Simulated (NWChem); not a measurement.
|  | SMILES | formula | geometry optimised at |
|---|---|---|---|
| A | [Al]([F])([I])[OH] | AlHOIF | PBE0/def2-SVP |
| B | O=C[SiH](O)O | CH4O3Si | B3LYP/6-31G* (spherical d) |
| C | [CH3][Sn][OH] | CH4OSn, singlet | PBE0/def2-SVP |
| D | [NH2][GeH3] | GeNH5 | PBE-D3(BJ)/def2-SVP |

Task: Rank by static isotropic polarisability, lowest first, as NWChem gives it at PBE0/def2-SVPD; def2 core potentials past Kr. Flexible species stand in one conformer each, which need not be the lowest.

Result: D (43.0 bohr³), B (48.0 bohr³), A (60.3 bohr³), C (63.2 bohr³)
